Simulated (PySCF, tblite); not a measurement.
Isomers of C5H15NSi2, one GFN2-xTB conformer each. Single-point energies are computed at PBE0/pcSseg-1 (PySCF, gas phase, no added dispersion term), electronic only.

Problem. Rank them by PBE0/pcSseg-1 energy, lowest first (kJ/mol).
A. `[CH3:1][CH2:2][CH2:3][N:4]1[SiH2:5][CH2:6][CH2:7][SiH2:8]1` with C1–C2–C3–N4 178°, C2–C3–N4–Si5 84°, C3–N4–Si5–C6 171°, N4–Si5–C6–C7 32°, Si5–C6–C7–Si8 -35°, C6–C7–Si8–N4 24°
B. `[CH3:1][N:2]([CH3:3])[Si@H:4]1[CH2:5][CH2:6][CH2:7][SiH2:8]1` with C1–N2–Si4–C5 48°, N2–Si4–C5–C6 145°, Si4–C5–C6–C7 -54°, C5–C6–C7–Si8 52°, C6–C7–Si8–Si4 -25°
C. `[CH3:1][N:2]([SiH2:3][SiH3:4])[CH:5]1[CH2:6][CH2:7][CH2:8]1` with C1–N2–Si3–Si4 -19°, C1–N2–C5–C6 -74°, N2–C5–C6–C7 -139°, C5–C6–C7–C8 15°, C6–C7–C8–C5 -15°, N2–C5–C8–C7 137°
D. `[CH3:1][CH2:2][CH2:3][Si@H:4]1[CH2:5][CH2:6][SiH2:7][NH:8]1` with C1–C2–C3–Si4 -178°, C2–C3–Si4–C5 68°, C3–Si4–C5–C6 146°, Si4–C5–C6–Si7 -37°, C5–C6–Si7–N8 27°, C6–Si7–N8–Si4 -7°

Solution. D (0.0), A (62.3), B (149.8), C (276.2).

As drawn, the lowest has an N–H bond and an Si–C bond, which the highest lacks; the highest has a four-membered ring and an Si–Si bond, which the lowest lacks. GFN2-xTB itself gives, in the same order: 34.1, 0.0, 126.4, 122.0. GFN2-xTB puts CCCN1[SiH2]CC[SiH2]1 lowest instead; measured from each level's own lowest isomer, the values differ by up to 154.2 kJ/mol (CN([SiH2][SiH3])C1CCC1: 122.0 against 276.2).

Problem. Which frontier levels, dipoles and rotational constants go with these structures?

Solution. 
```csv
SMILES,"HOMO (eV, PBE0/pcSseg-1)",LUMO (eV),dipole (D),"A, B, C (MHz)"
CCC[Si@H]1CC[SiH2]N1,-6.92,0.83,0.64,"3491, 643.4, 590.5"
CCCN1[SiH2]CC[SiH2]1,-6.62,0.55,0.19,"2571, 854.9, 699.5"
CN(C)[Si@H]1CCC[SiH2]1,-6.23,0.09,1.06,"2307, 987.3, 770.0"
CN([SiH2][SiH3])C1CCC1,-6.17,0.19,1.21,"3213, 707.3, 632.7"
```

Problem. What happens when harmonic zero-point energies from GFN2-xTB frequencies are added?

Solution. 
```tsv
SMILES	ZPE (kJ/mol)	electronic (kJ/mol)	with ZPE (kJ/mol)
CCC[Si@H]1CC[SiH2]N1	496.4	0.0	0.0
CCCN1[SiH2]CC[SiH2]1	492.2	62.3	58.1
CN(C)[Si@H]1CCC[SiH2]1	495.7	149.8	149.1
CN([SiH2][SiH3])C1CCC1	483.0	276.2	262.8
```

The zero-point energies span 13.4 kJ/mol. The order is unchanged.

Wall-clock times with 23 atoms in the input: PBE0/pcSseg-1 NMR shielding in PySCF (4 runs), 54 s to 1.7 min each. They ran on one thread of various AMD EPYC and Arm Neoverse processors. The hosts were shared with other jobs, which can slow a run.
